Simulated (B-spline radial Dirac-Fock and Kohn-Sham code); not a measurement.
## The M5-N45N45 Auger spectrum of Cf⁴⁰⁺

System: the Cf⁴⁰⁺ ion, [Kr] 4d10 4f12.

Level of theory: Dirac-Fock energy differences between relaxed states, corrected for Breit and QED terms; a radial finite-basis atomic code. The two-hole levels come from diagonalising the Coulomb interaction among the jj configurations; intensities are independent-particle Coulomb rates. Kinetic energies are from the vacuum level. No correlation. Open outer shells are spectators and are not coupled to the holes.

| kinetic energy (eV) | J | leading jj holes (weight) | leading LS term (weight) | intensity (%) |
| --- | --- | --- | --- | --- |
| 915.0 | 0 | N4N4 (1.00) | ³P0 (0.53) | 0.2 |
| 928.6 | 2 | N4N4 (1.00) | ³F2 (0.63) | 0.5 |
| 988.2 | 4 | N4N5 (1.00) | ¹G4 (0.84) | 21.3 |
| 989.1 | 1 | N4N5 (1.00) | ³P1 (1.00) | 6.4 |
| 991.4 | 2 | N4N5 (1.00) | ³P2 (0.51) | 9.9 |
| 996.8 | 3 | N4N5 (1.00) | ³F3 (1.00) | 10.3 |
| 1044.3 | 0 | N5N5 (1.00) | ¹S0 (0.53) | 5.6 |
| 1055.7 | 2 | N5N5 (1.00) | ¹D2 (0.49) | 19.0 |
| 1060.5 | 4 | N5N5 (1.00) | ³F4 (0.84) | 26.8 |

The strongest line, by its leading LS label ³F4, lies at 1060.5 eV. The mean weight of the leading component is 1.00 in jj and 0.71 in LS coupling, so jj labels describe these levels better.

Values without a named source are computed, but for edge energies of neutral atoms, which are taken from tables.
